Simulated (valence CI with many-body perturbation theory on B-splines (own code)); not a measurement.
Results of a calculation; reference values are marked as such.
# At¹⁴⁺: what the settings do

Method: configuration interaction combined with many-body perturbation theory (CI+MBPT): three valence electrons over a frozen Dirac-Fock core [Xe] 4f14, a basis of 6 s, 6 p, 5 d, 5 f, 1 g functions for each j, with the one-electron correlation potential Σ1 (screened to all orders), the two-electron term Σ2, the three-electron term Σ3, Breit, model QED; selected single and double excitations, second order for the rest, scaled by the run's own slope (own B-spline code, finite nucleus).

No measured levels were compared; by estimate terms of the open shell hold to 2 to 4 % of their energy, and close levels can change places. The list stops below the first excitations out of the core. Only levels of the ground parity were solved; by the run's estimate the other parity begins above the list, which can be wrong where configurations are misplaced.

The reference run has the lowest level (5d3/2^3) J=3/2 and an ionisation energy of 287.743 eV. Its largest variational space holds 3198 state functions.

Levels are named by their leading jj configuration (3d3/2^4 stands for four electrons in 3d with j = 3/2), which in mixed levels can hold well under half, so a name can repeat and another be missing. Letters in brackets count levels of one name in rising energy.

Changed runs:
A. highest l with Σ1, explicit Σ2 and valence Breit (higher l get mean screening factors) 3 → 2; scale of Σ1 1 → 0.8
B. averaging of valence orbitals over low configurations on → off
C. three-electron term on → off
D. start configuration 5d3 → 5d4 (bad on purpose)

Excitation energies of the reference run in cm⁻¹, and shifts in cm⁻¹:

```csv
Level,Reference,A,B,C
(5d3/2^2 5d5/2) J=5/2 [a],31576,-272,+25,-72
(5d3/2^2 5d5/2) J=3/2,41657,-135,-2.1,-158
(5d3/2^2 5d5/2) J=7/2,44435,-215,+16,+10
(5d3/2^2 5d5/2) J=9/2,47281,-164,+11,+3.4
(5d3/2^2 5d5/2) J=1/2,48035,-114,-7.2,-145
(5d3/2^2 5d5/2) J=5/2 [b],72698,-23,-17,+95
(5d3/2 5d5/2^2) J=7/2 [a],77812,-334,+19,+49
(5d3/2 5d5/2^2) J=9/2,82519,-374,+25,-81
(5d3/2 5d5/2^2) J=3/2 [a],89399,-187,-2.3,+125
(5d3/2 5d5/2^2) J=1/2,92902,-209,-18,-196
(5d3/2 5d5/2^2) J=11/2,96671,-258,+13,-6.8
(5d3/2 5d5/2^2) J=5/2 [a],99392,-87,-18,+366
Ionisation energy (eV),287.743,-0.445,+0.005,-0.005
```

Run D: It gave no result: the electrons of core and valence do not add up to the charge. The program said: "core and valence hold 72 electrons, the ion has 71".

Run times: 4 of the runs behind this took 44 to 59 s of wall time each, on one thread of Arm Neoverse V1. The hosts were shared, so the times are rough.
